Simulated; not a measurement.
Ionisation ladder of fermium, from Fm XXIII to Fm XLIV. Each ion is in the ground configuration listed by NIST, and IE = E(next ion) - E(this ion). Calculated with a radial shooting solver on a logarithmic mesh with Libxc functionals: Dirac Kohn-Sham, BLYP, spin-unpolarised, spherical densities, finite nucleus; open shells fill j = l - 1/2 first; Fermi nuclear charge, rms radius 5.89 fm (estimated from 0.836 A^(1/3) + 0.57 fm).

\begin{tabular}{lrrrrrrrrr}
species & configuration & E (hartree) & IE, Delta-SCF (eV) & -e(HOMO) (eV) & HOMO & <r> HOMO (bohr) & IE, NIST (eV) & kind & error (eV) \\ \hline
Fm XXIII & [Xe] 4f14 5d10 & -34721.5912 & 616.56 & 600.38 & 5d5/2 & 0.692 & 616 & theory & +0.6 \\
Fm XXIV & [Xe] 4f14 5d9 & -34698.9332 & 649.18 & 632.80 & 5d5/2 & 0.686 & 647 & theory & +2.2 \\
Fm XXV & [Xe] 4f14 5d8 & -34675.0762 & 682.20 & 665.63 & 5d5/2 & 0.680 & 680 & theory & +2.2 \\
Fm XXVI & [Xe] 4f14 5d7 & -34650.0058 & 715.60 & 698.84 & 5d5/2 & 0.675 & 716 & theory & -0.4 \\
Fm XXVII & [Xe] 4f14 5d6 & -34623.7079 & 749.38 & 732.43 & 5d5/2 & 0.669 & 749 & theory & +0.4 \\
Fm XXVIII & [Xe] 4f14 5d5 & -34596.1685 & 783.53 & 766.40 & 5d5/2 & 0.664 & 782 & theory & +1.5 \\
Fm XXIX & [Xe] 4f14 5d4 & -34567.3743 & 838.13 & 820.41 & 5d3/2 & 0.642 & 837 & theory & +1.1 \\
Fm XXX & [Xe] 4f14 5d3 & -34536.5736 & 873.82 & 855.92 & 5d3/2 & 0.637 & 871 & theory & +2.8 \\
Fm XXXI & [Xe] 4f14 5d2 & -34504.4614 & 909.85 & 891.78 & 5d3/2 & 0.632 & 909 & theory & +0.9 \\
Fm XXXII & [Xe] 4f14 5d1 & -34471.0249 & 946.23 & 927.99 & 5d3/2 & 0.627 & 944 & theory & +2.2 \\
Fm XXXIII & [Xe] 4f14 & -34436.2516 & 1110.8 & 1091.8 & 5p3/2 & 0.602 & 1110 & theory & +0.8 \\
Fm XXXIV & [Kr] 4d10 4f14 5s2 5p5 & -34395.4315 & 1148.9 & 1129.8 & 5p3/2 & 0.598 & 1150 & theory & -1.1 \\
Fm XXXV & [Kr] 4d10 4f14 5s2 5p4 & -34353.2090 & 1187.3 & 1168.1 & 5p3/2 & 0.594 & 1190 & theory & -2.7 \\
Fm XXXVI & [Kr] 4d10 4f14 5s2 5p3 & -34309.5759 & 1225.9 & 1206.6 & 5p3/2 & 0.591 & 1230 & theory & -4.1 \\
Fm XXXVII & [Kr] 4d10 4f14 5s2 5p2 & -34264.5244 & 1393.8 & 1372.4 & 5p1/2 & 0.534 & 1370 & theory & +23.8 \\
Fm XXXVIII & [Kr] 4d10 4f14 5s2 5p1 & -34213.3019 & 1436.8 & 1415.3 & 5p1/2 & 0.531 & 1420 & theory & +16.8 \\
Fm XXXIX & [Kr] 4d10 4f14 5s2 & -34160.4993 & 1564.1 & 1542.2 & 5s1/2 & 0.521 & 1550 & theory & +14.1 \\
Fm XL & [Kr] 4d10 4f14 5s1 & -34103.0207 & 1608.1 & 1586.0 & 5s1/2 & 0.518 & 1600 & theory & +8.1 \\
Fm XLI & [Kr] 4d10 4f14 & -34043.9237 & 1907.2 & 1870.0 & 4f7/2 & 0.293 & 1770 & theory & +137.2 \\
Fm XLII & [Kr] 4d10 4f13 & -33973.8368 & 1982.2 & 1944.5 & 4f7/2 & 0.290 & 1850 & theory & +132.2 \\
Fm XLIII & [Kr] 4d10 4f12 & -33900.9925 & 2058.3 & 2020.1 & 4f7/2 & 0.288 & 1940 & theory & +118.3 \\
Fm XLIV & [Kr] 4d10 4f11 & -33825.3519 & 2135.4 & 2096.7 & 4f7/2 & 0.285 & 2030 & theory & +105.4 \\
\end{tabular}

Reference values: NIST Atomic Spectra Database (exp. = measured, semi-emp. = semi-empirical, theory = theoretical value adopted there). The ionisation energy per charge of the ion left behind rises most, in proportion, at Fm XLI ([Kr] 4d10 4f14), from 40.203 to 46.516 eV. Spin polarisation and multiplet splitting are left out, so open shells lie too high by an amount that depends on their filling.

Beside tabulated values, note that spin-unpolarised runs miss the spin-polarisation part of the exchange energy of open shells.

Cost: 23 timed runs behind this took 0.1 to 0.15 s of wall time each (median 0.12 s), on one thread (processor not recorded).
